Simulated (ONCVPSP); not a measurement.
## What one change does to a pseudopotential (uranium (U), ONCV)

uranium, optimised norm-conserving Vanderbilt (ONCV), made with ONCVPSP 4.0.1 (PBE, fully relativistic). Core [Xe] 4f14 5d10, reference 5f3 6s2 6p6 6d1 7s2. Waves: 6s+7s: rc 2.70 bohr, ncon 5, nbas 8, qcut 5.1 1/bohr, 2 projectors; 6p: rc 1.85 bohr, ncon 4, nbas 8, qcut 5.3 1/bohr, 1 projector; 6d: rc 4.00 bohr, ncon 4, nbas 9, qcut 4.3 1/bohr, 2 projectors, debl 0.8 Ha; 5f: rc 1.15 bohr, ncon 4, nbas 7, qcut 8.7 1/bohr, 2 projectors, debl 1.2 Ha. Local part: polynomial inside 0.85 bohr (lpopt 4, dvloc0 0 Ha). Core correction: polynomial model core, fcfact 0.25.

Open shells are filled in proportion to 2j + 1.

Change: all radii but the core radius scaled by about 1.06 (s 2.86, p 1.96, d 4.24, f 1.22 bohr); local potential polynomial inside 0.90 bohr (lpopt 4, dvloc0 0 Ha).

Cutoffs: the cutoffs (Ha) at which the residual kinetic energy of the hardest occupied pseudo-wave falls to 1 and 0.1 mHa per electron; they do not see the model core or the augmentation charge, which bear on the density cutoff. Errors are all-electron minus pseudo energies relative to the spin-unpolarised reference configuration.

Q: How do hardness, ghosts and transferability respond?

A: The potential gets softer (135 Ha and 158 Ha → 118 Ha and 139 Ha); the bound ghosts move from d, f, p, s to p, s; the number of tests with a reliable result goes from 3 to 1. A larger radius leaves more room for a smooth pseudo-wave, so fewer plane waves are needed.

```csv
quantity,base,changed
"cutoff, loose",135 Ha,118 Ha
"cutoff, tight",158 Ha,139 Ha
loose cutoff by channel,"s 9.3 Ha, p 14 Ha, d 4.8 Ha, f 135 Ha","s 8.6 Ha, p 13 Ha, d 4.7 Ha, f 118 Ha"
bound ghosts,"s, p3/2, d5/2, f7/2, p1/2, d3/2","s, p3/2, p1/2"
GHOST(+) flags under 300 eV,f5/2 at 78.7 eV,d3/2 at 63.3 eV
tests with a reliable result,3 of 4,1 of 4
"error for 5f3 6s2 6p6 6d1 7s1, meV [ΔE 6.72 eV]",-0.5,-0.4
"rms error of d²Exc/dni dnj with the model core, mHa",2.58,2.57
```

 A true bound ghost makes a file unfit for plane-wave use even where its test errors are small: the radial tests pick states by their node count and pass the ghost by.

Two timed runs behind this took 12 s of wall time each, on one thread (processor not recorded).
